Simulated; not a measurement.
Reactions of C$_{3}$H$_{8}$SSi, SMILES `C[SiH2]C(C)=S`.

Isolated molecules relaxed with PBE0-D4/def2-TZVP; ΔE leaves out vibrations. CCSD(T)/CBS adds triple-zeta CCSD(T) − MP2 to the extrapolated MP2 energy (def2 sets, frozen cores). This one scheme is used for every species. For As, Se outer-core shells are correlated without core-valence functions, which leaves a few kJ/mol of doubt a bond. Scalar relativity is left out up to krypton. One conformer a species, not always the lowest.

```tsv
reaction	MP2/CBS(def2) (kJ/mol)
`C[SiH2]C(C)=S` + `N[AsH]O` → `C[SiH2][AsH]O` + `CC(N)=S`	-39
`C[SiH2]C(C)=S` → `C=CSC[SiH3]`	65
`C[SiH2]C(C)=S` + H₂O → `CC(=S)[SiH2]O` + CH₄	-101
`C[SiH2]C(C)=S` → `C[SiH2]CC=S`	-3
`C[SiH2]C(C)=S` + `C[Si](O)(O)F` → `CO[Si](C)(O)F` + `CC([SiH3])=S`	115
`C[SiH2]C(C)=S` → `C=CS[SiH2]C`	-47
`C[SiH2]C(C)=S` + CH₃NH₂ → `CNC(C)=S` + `C[SiH3]`	-34
`C[SiH2]C(C)=S` + `OB(O)O` → `C[SiH2]OB(O)O` + `CC=S`	-94
`C[SiH2]C(C)=S` + `[AlH2][SeH]` → `C[Se][AlH2]` + `CC([SiH3])=S`	61
`C[SiH2]C(C)=S` + H₂O → `CC(O)=S` + `C[SiH3]`	9
```

(1) Give the CCSD(T)/CBS values in the same order. (Best estimate.)

Largest T1 diagnostic: 0.017, for `CC(O)=S`.

Results:

(1) The calculation gave: -40, 63, -100, -2, 107, -47, -32, -96, 61, 5 kJ/mol.

Wall-clock times of runs on species here: PBE0-D4/def2-TZVP vibrational analysis (16 runs), 0.8 s to 3.8 min each. They ran on 2 to 4 threads of various AMD EPYC, Arm Neoverse and Intel Xeon processors (where recorded), plus one NVIDIA H100 GPU for one of the runs. Some shared hosts and GPUs; development build.
